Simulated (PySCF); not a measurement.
A species of formula C4H5BS has this rotational fingerprint, computed with PBE0-D3(BJ)/def2-SVP geometry optimisation, gas phase (PySCF):

| Property | Result |
| --- | --- |
| Rotational constants | A = 6982, B = 2612, C = 1901 MHz |
| Dipole components | \|μa\| = 1.37 D, \|μb\| = 0.29 D, \|μc\| = 0.00 D |
| Inertial defect | 0.00 u·Å² |
| κ | -0.72 |

Question: Which candidate fits, each taken in the one conformer that was computed?
A. `Bc1cccs1`
B. `Bc1ccsc1`

Answer: B. It is Bc1ccsc1, an asymmetric top, point group Cs. The candidates at the same level (rigid rotor, commonest isotopes):

| SMILES | A (MHz) | B (MHz) | C (MHz) | μa (D) | μb (D) | μc (D) | Δ (u·Å²) | point group | rotor |
| --- | --- | --- | --- | --- | --- | --- | --- | --- | --- |
| Bc1cccs1 | 5319 | 3323 | 2045 | 2.05 | 0.56 | 0.00 | 0.00 | Cs | asymmetric top |
| Bc1ccsc1 | 6982 | 2612 | 1901 | 1.37 | 0.29 | 0.00 | 0.00 | Cs | asymmetric top |

`Bc1cccs1` has B 27 % too high. In the right answer the mirror of this Cs structure is the ab plane, so μc vanishes by symmetry. No structure here is proved a minimum.

Of two timed runs behind this (PBE0-D3(BJ)/def2-SVP geometry optimisation; inputs of 11 atoms), the shorter needed 19 s of wall time and the longer 52 s, on one thread of Arm Neoverse N1 or Arm Neoverse V2. The hosts were shared, so the times are rough.
